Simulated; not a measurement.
Nb(NMe)(NH2)3 (CH9N4Nb). Charge 0, multiplicity 1. Geometry PBE0-D4/def2-SVP.

```xyz
15

Nb    0.089    0.248   -0.557
N    -0.164   -0.457    1.027
C    -0.370   -1.027    2.307
H     0.189   -0.481    3.089
H    -1.438   -1.008    2.593
H    -0.039   -2.081    2.341
N     1.939    0.992   -0.599
H     2.688    0.799    0.060
H     2.212    1.782   -1.180
N    -1.272    1.684   -0.806
H    -1.632    1.962   -1.716
H    -1.847    2.109   -0.084
N    -0.136   -1.202   -1.908
H     0.336   -1.205   -2.810
H    -0.555   -2.114   -1.756
```

In the def2 sets Nb takes a core potential; there is no spin–orbit coupling.

(1) Estimate the orbital energies around the gap (eV) with HF/def2-TZVPD, PBE-D4/def2-TZVPD, r2SCAN-D4/def2-TZVP, PBE0-D4/def2-TZVP, PBE0-D4/def2-TZVPD.

Answers

(1) 
| orbital | HF/def2-TZVPD | PBE-D4/def2-TZVPD | r2SCAN-D4/def2-TZVP | PBE0-D4/def2-TZVP | PBE0-D4/def2-TZVPD |
| --- | --- | --- | --- | --- | --- |
| HOMO−9 | -15.60 | -10.14 | -10.48 | -11.70 | -11.73 |
| HOMO−8 | -15.08 | -9.59 | -9.89 | -11.12 | -11.18 |
| HOMO−7 | -14.76 | -9.03 | -9.33 | -10.60 | -10.66 |
| HOMO−6 | -14.58 | -8.89 | -9.22 | -10.45 | -10.52 |
| HOMO−5 | -14.58 | -8.89 | -9.22 | -10.45 | -10.52 |
| HOMO−4 | -11.23 | -6.36 | -6.56 | -7.71 | -7.77 |
| HOMO−3 | -11.23 | -6.36 | -6.56 | -7.71 | -7.77 |
| HOMO−2 | -9.97 | -5.52 | -5.67 | -6.72 | -6.77 |
| HOMO−1 | -9.71 | -5.52 | -5.67 | -6.71 | -6.77 |
| HOMO | -9.71 | -5.33 | -5.52 | -6.57 | -6.64 |
| LUMO | 1.44 | -0.83 | -0.56 | 0.12 | -0.14 |
| LUMO+1 | 1.89 | -0.83 | -0.56 | 0.12 | 0.02 |
| LUMO+2 | 2.18 | -0.76 | -0.18 | 0.13 | 0.02 |
| LUMO+3 | 2.18 | -0.54 | 0.06 | 0.30 | 0.17 |
| LUMO+4 | 3.12 | 0.05 | 0.76 | 0.94 | 0.70 |
| LUMO+5 | 3.53 | 0.05 | 0.76 | 0.94 | 0.70 |

Run times: 5 timed runs behind this (inputs of 15 atoms) needed 5.5 to 7 s of wall time each (median 6 s), on 2 threads of AMD EPYC 7R13, plus one NVIDIA H100 GPU for 3 of the runs. Among them: PBE0-D4/def2-TZVP single point, 5.5 s on 2 threads; PBE-D4/def2-TZVPD single point, 6 s on one NVIDIA H100 GPU, with 2 threads; PBE0-D4/def2-TZVPD single point, 6 s on one NVIDIA H100 GPU, with 2 threads; r2SCAN-D4/def2-TZVP single point, 6.5 s on 2 threads. Each time covers all that its run computed. The hosts and some GPUs were shared with other jobs. The program was a development build.
